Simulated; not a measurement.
Computed order of ionisation of roentgenium. At each step one electron was removed from each of the four highest sub-shells of the ion before, moves of one valence electron (up to charge 6) and the configuration listed by NIST were tried, and the lowest configuration was kept. Level of theory: Dirac Kohn-Sham, relativistic LDA (MacDonald-Vosko exchange, VWN5 correlation), spin-unpolarised, spherical densities, finite nucleus; Fermi nuclear charge, rms radius of each element as measured or else 0.836 A^(1/3) + 0.57 fm (a radial shooting solver on a logarithmic mesh with Libxc functionals). Sub-shells are occupied by j as written (lower j first in brackets).

species                  lowest configuration found  margin to the next tried (eV)  IE (eV)
Rg14+                  [Hg] 5f14 6p(1/2: 2, 3/2: 1)                         30.782   275.81
Rg15+                  [Hg] 5f14 6p(1/2: 2, 3/2: 0)                         33.593   332.55
Rg16+    [Hg] 5f(5/2: 6, 7/2: 7) 6p(1/2: 2, 3/2: 0)                          6.464   362.29
Rg17+    [Hg] 5f(5/2: 6, 7/2: 6) 6p(1/2: 2, 3/2: 0)                          6.654   392.69
Rg18+    [Hg] 5f(5/2: 6, 7/2: 5) 6p(1/2: 2, 3/2: 0)                          6.845   423.72
Rg19+    [Hg] 5f(5/2: 6, 7/2: 4) 6p(1/2: 2, 3/2: 0)                          2.793   453.68
Rg20+    [Hg] 5f(5/2: 6, 7/2: 4) 6p(1/2: 1, 3/2: 0)                          1.691   478.63
Rg21+                       [Hg] 5f(5/2: 6, 7/2: 4)                          4.366   510.95
Rg22+                       [Hg] 5f(5/2: 6, 7/2: 3)                          7.442   544.08
Rg23+                       [Hg] 5f(5/2: 6, 7/2: 2)                          7.644   577.79
Rg24+                       [Hg] 5f(5/2: 6, 7/2: 1)                          7.848   612.07
Rg25+                       [Hg] 5f(5/2: 6, 7/2: 0)                          8.055   655.16
Rg26+                       [Hg] 5f(5/2: 5, 7/2: 0)                          9.830   690.97
Rg27+                       [Hg] 5f(5/2: 4, 7/2: 0)                          4.649   726.63

Spin polarisation and multiplet splitting are left out, so open shells lie too high by an amount that depends on their filling.

Run times: 15 timed runs behind this took 0.15 to 0.17 s of wall time each (median 0.16 s), on one thread (processor not recorded).
